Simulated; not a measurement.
Reaction (ligand exchange at the Si–O bond): `C#CO[SiH2]Br` + HBr → `Br[SiH2]Br` + `C#CO`

Computed with an electronic-structure code on PBE0-D4/def2-TZVP structures; ΔE is electronic, products minus reactants. CCSD(T)/CBS adds triple-zeta CCSD(T) − MP2 to the extrapolated MP2 energy (def2 sets, frozen cores). This one scheme is used for every species. Functionals use def2-TZVPP. B3LYP here is the variant with VWN-RPA as its local correlation; programs differ in this. For Br outer-core shells are correlated without core-valence functions, which leaves a few kJ/mol of doubt a bond. Scalar relativity is left out up to krypton. Each species was taken in one conformer, which may not be the lowest.

| level | ΔE (kJ/mol) | difference from CCSD(T)/CBS |
| --- | --- | --- |
| LDA (SPW92) | -4.1 | -4.5 |
| PBE0-D4 | -8.3 | -8.7 |
| B3LYP-D4 | 3.3 | 2.9 |
| r2SCANh-D4 | -2.2 | -2.6 |
| r2SCAN0-D4 | -2.9 | -3.3 |
| ωB97X-V | 0.2 | -0.2 |
| ωB97M-V | -0.8 | -1.2 |
| BHLYP | 4.4 | 4.0 |
| LC-ωPBE | -3.5 | -3.9 |
| RPA@PBE/def2-TZVPP | 10.1 | 9.7 |
| HF/def2-SVP | -1.5 | -1.9 |
| MP2/def2-SVP | -0.3 | -0.7 |
| SCS-MP2/def2-TZVPP | 6.9 | 6.5 |
| MP2/def2-QZVPP | 0.9 | 0.5 |
| SCS-MP2/def2-QZVPP | 4.4 | 4.0 |
| MP2/CBS(def2) | -2.1 | -2.5 |
| CCSD(T)/CBS | 0.4 | 0 |

Task: What do rigid-rotor, harmonic-oscillator terms from PBE0-D4/def2-TZVP frequencies (298.15 K, 1 bar) make of the CCSD(T)/CBS value? (Estimate.)

Result: the program gave: ΔZPE = +9.6 kJ/mol, ΔH = +8.2 kJ/mol, ΔS = 5 J/(mol·K), ΔG = +6.6 kJ/mol. Modes under 50 cm⁻¹ make the entropy rough.

Largest T1 diagnostic among the species: 0.013.

Leaving LDA and LC-ωPBE aside and taking each functional with its dispersion term where it has one, the values, not all of them listed here, spread over 16.6 kJ/mol, from HSE06-D4 to CAM-B3LYP-D4. LDA lies +5.7 kJ/mol from PBE without D4.

CCSD(T)/CBS has its own doubt, a few kJ/mol and more with outer-core shells, so smaller differences from it don't rank the levels.

Wall-clock times of runs on species here (2 to 8 atoms): CCSD(T)/def2-SVP single point (4 runs), 0.3 to 6.5 s each; CAM-B3LYP-D4/def2-TZVPP single point (4 runs), 0.53 to 3.6 s each; r2SCANh-D4/def2-TZVPP single point (4 runs), 0.85 to 5.5 s each; B97M-V/def2-TZVPP single point (4 runs), 1.4 to 8.5 s each; CCSD(T)/def2-TZVPP single point (4 runs), 0.89 s to 2.3 min each; PBE0-D4/def2-TZVP vibrational analysis (4 runs), 3.5 s to 2.1 min each. They ran on 2 to 4 threads of various AMD EPYC and Arm Neoverse processors. The hosts were shared, and the program was a development build.
